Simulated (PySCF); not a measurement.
## CHMgNO

CHMgNO is a small molecule, neutral, singlet. The structure, one conformer, was relaxed in the gas phase by PBE0-D3(BJ)/def2-SVP. No frequency run checks that it is a minimum.

SMILES: N#[C][Mg][OH]

Coordinates in Å:
```
O1     -1.393    0.914   -0.923
Mg2    -0.107    0.071   -0.081
C3      1.399   -0.893    0.895
N4      2.261   -1.444    1.449
H5     -2.135    1.315   -1.361
```

Shieldings: GIAO PBE0/pcSseg-2. Shifts are against computed references at the same level: C TMS (σ 184.1 ppm), H TMS (σ 31.24 ppm). Core levels by delta-SCF with SCAN, pcX-2 on the ionised atom and pcseg-1 elsewhere, spin-free X2C; from the vacuum level, for chosen atoms.

**Question.** Give the NMR and core-level values of the distinct atoms.

**Answer.** 
```csv
atoms,bonded to,σ (ppm),δ (ppm),core level (eV)
O1,1 Mg + 1 H,354.6,-,1s 537.30
Mg2,1 C + 1 O,545.9,-,1s 1312.93
C3,1 Mg + 1 N,51.1,133.0,1s 291.08
N4,1 C,-115.1,-,1s 404.94
H5,1 O,31.01,0.24,-
```

Values are those of this one static structure; atoms that internal rotation interchanges would show their mean in an NMR spectrum.

The core-hole states of C3, N4 are spin-contaminated (⟨S²⟩ 0.83, 0.82 against 0.75 for a pure doublet), so those values and differences from them are less sure.

**Question.** By CAM-B3LYP/def2-SVPD (TDDFT singlets, Tamm-Dancoff triplets, ionisation by delta-SCF), where does absorption start, and what does vertical ionisation take?

**Answer.** The lowest singlet lies at 5.98 eV (f 0.055), the strongest of the first 6 at 5.99 eV (f 0.055), the lowest triplet at 5.61 eV; vertical ionisation takes 11.70 eV.
